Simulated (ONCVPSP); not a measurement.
**Potentials for Cf compared**

Generated with ld1.x 7.5 (TM, RRKJ, ultrasoft, PAW), atompaw 4.2 or ONCVPSP 4.0.1. The cutoff is in Ry: for ld1.x and atompaw files where the sum of valence levels is converged to 10 mRy in a Bessel basis, for ONCV files where the hardest occupied wave has 1 mHa per electron of residual kinetic energy. The error is the largest all-electron minus pseudo excitation energy over each file’s own four to seven test configurations (ionisations up to +4, promotions, holes and added fractions of an electron), all of which were solved. The labels leave out finer settings (local radius, basis sizes, second energies), which also bear on the numbers. Spin-polarised tests are not counted. The rows are a selection from randomly drawn settings: files with unsolved tests, undetermined cutoffs or missed reference levels are left out.

A true bound ghost makes a file unfit for plane-wave use even where its test errors are small: the radial tests pick states by their node count and pass the ghost by.

```csv
potential,cutoff (Ry),largest error (meV),bound ghosts
"ONCV, PBEsol, scalar-relativistic, rc 1.90/1.90/1.75/0.95 (spdf), local smoothed, core correction yes, reference 5f10 6s2 6p6 7s1.5, qcut 6.9/4.5/5.3/10.1, projectors 2/2/2/1",549,-90,"s, p"
"ONCV, PBEsol, scalar-relativistic, rc 2.15/2.40/2.40/1.15 (spdf), local f, core correction no, reference 5f10 6s2 6p6 7s1 7p1, qcut 4.8/5.5/3.9/10.6, projectors 3/2/3/0",204,+36,"s, p"
```

Task: Fill in the row for Cf: ONCV, PBEsol, scalar-relativistic, rc 2.45/2.65/2.15/1.35 (spdf), local smoothed, core correction yes, reference 5f10 6s2 6p6 7s2, qcut 6.5/5.9/3.7/10.7, projectors 2/2/2/2.

Result: cutoff 104 Ry, largest error +49 meV, bound ghosts: s, p.

Task: Fill in the row for Cf: ONCV, PBEsol, scalar-relativistic, rc 3.55/3.70/3.80/1.40 (spdf), local smoothed, core correction yes, reference 5f10 7s2, qcut 1.4/2.4/2.4/12.5, projectors 2/2/1/2.

Result: cutoff 120 Ry, largest error -1037 meV, bound ghosts: s, p, d.

Task: Fill in the row for Cf: ONCV, PBE, fully relativistic, rc 1.95/2.45/2.50/1.25 (spdf), local smoothed, core correction yes, reference 5f10 6s2 6p6 7s1.5 7p0.5, qcut 5.4/5.4/3.8/15.2, projectors 2/2/2/3.

Result: cutoff 151 Ry, largest error +1.4 meV, bound ghosts: s, p3/2, d5/2, p1/2, d3/2.

Timing: 5 timed runs behind this needed 5.5 to 12 s of wall time each (median 6.5 s), on one thread (processor not recorded).
